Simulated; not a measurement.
Reactions of `C[O][GeH]`.

Isolated molecules relaxed with PBE0-D4/def2-TZVP; ΔE leaves out vibrations. CCSD(T)/CBS adds triple-zeta CCSD(T) − MP2 to the extrapolated MP2 energy (def2 sets, frozen cores). This one scheme is used for every species. Functionals use def2-TZVPP. B3LYP here is the variant with VWN-RPA as its local correlation; programs differ in this. def2 core potentials past Kr. For Ge, I, Sn outer-core shells are correlated without core-valence functions, which leaves a few kJ/mol of doubt a bond. Scalar relativity is left out up to krypton. One conformer a species, not always the lowest.

```tsv
reaction	MP2/CBS(def2) (kJ/mol)	HF/CBS(def2) (kJ/mol)	B3LYP-D4 (kJ/mol)	PBE0-D4 (kJ/mol)
`C[O][GeH]` + `O=C(O[SiH3])[SiH2]F` → `C[O][Ge][F]` + `O=C([SiH3])O[SiH3]`	-16	-4	-18	-18
`C[O][GeH]` + `C[CH2][AlH][I]` → `C[CH2][Ge][O]C` + `[AlH2][I]`	-2	5	6	6
`C[O][GeH]` + HCl → `[Cl][GeH]` + CH₃OH	-30	-46	-32	-37
`C[O][GeH]` + `[NH2][SnH]([OH])[F]` → `C[O][SnH]([NH2])[F]` + `[OH][GeH]`	10	11	12	12
`C[O][GeH]` + `N=C(N)O` → `[NH2][GeH]` + `COC(=N)O`	3	5	9	3
`C[O][GeH]` + silanol → `[SiH3][O][GeH]` + CH₃OH	-1	-11	0	0
`C[O][GeH]` + `CSC#[C][AlH2]` → `C[O][Ge][S]C` + `C#[C][AlH2]`	-132	-120	-120	-118
`C[O][GeH]` + `NC[SiH2]N` → `C[O][Ge][NH2]` + `C[SiH2]N`	-189	-171	-170	-169
`C[O][GeH]` + `NC(=O)S` → `C[O][Ge][SH]` + `NC=O`	-142	-133	-137	-135
```

Question: Give the CCSD(T)/CBS values in the same order. (Estimate.)

Answer: the program gave: -14, 0, -30, 10, 1, -2, -130, -177, -137 kJ/mol.

Largest T1 diagnostic: 0.016, for `O=C([SiH3])O[SiH3]`.

Wall-clock times of runs on species here (2 to 13 atoms): PBE0-D4/def2-TZVPP single point (27 runs), 0.2 to 7.5 s each on 2 to 4 threads, plus one NVIDIA H100 GPU for one of the runs; PBE0-D4/def2-TZVP vibrational analysis (22 runs), 1.5 s to 2.7 min each on 2 to 4 threads, plus one NVIDIA H100 GPU for one of the runs. They ran on various AMD EPYC, Arm Neoverse and Intel Xeon processors (where recorded). Some hosts and some GPUs were shared, so the times are rough. The program was a development build.
